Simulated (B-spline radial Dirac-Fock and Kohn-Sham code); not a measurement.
## Form factor and incoherent scattering function of K²⁺

System: the K²⁺ ion, [Ne] 3s2 3p5.

Calculated with a B-spline atomic structure program, using Dirac-Fock orbitals of the configuration average with a finite nucleus. f₀ is the Fourier transform of the spherical electron density, S the Waller-Hartree incoherent function, and s = sin θ/λ. The electron scattering factor follows from the Mott-Bethe formula f_e = 0.023934 Å⁻¹·(Z − f₀)/s².

```csv
s (Å⁻¹),f₀,S,f_e (Å)
0,17.000,0.000,–
0.05,16.718,0.340,21.850
0.06,16.597,0.484,15.979
0.08,16.297,0.832,10.110
0.09,16.120,1.032,8.509
0.11,15.721,1.474,6.486
0.13,15.270,1.955,5.283
0.15,14.779,2.459,4.490
0.18,13.997,3.223,3.696
0.22,12.925,4.207,3.004
0.26,11.891,5.110,2.517
0.31,10.726,6.103,2.061
0.37,9.574,7.102,1.648
0.44,8.562,8.040,1.290
0.52,7.741,8.886,0.997
0.62,7.006,9.736,0.747
0.74,6.292,10.607,0.555
0.88,5.507,11.515,0.417
1.04,4.637,12.422,0.318
1.24,3.669,13.341,0.239
1.48,2.778,14.147,0.177
1.76,2.101,14.777,0.131
2.09,1.652,15.258,0.095
```

f₀ starts at the number of electrons, 17, and has fallen to half at s ≈ 0.45 Å⁻¹. The sum of ⟨r²⟩ over the electrons is 15.60 bohr². For an ion f_e diverges as s goes to zero, because of the net charge.
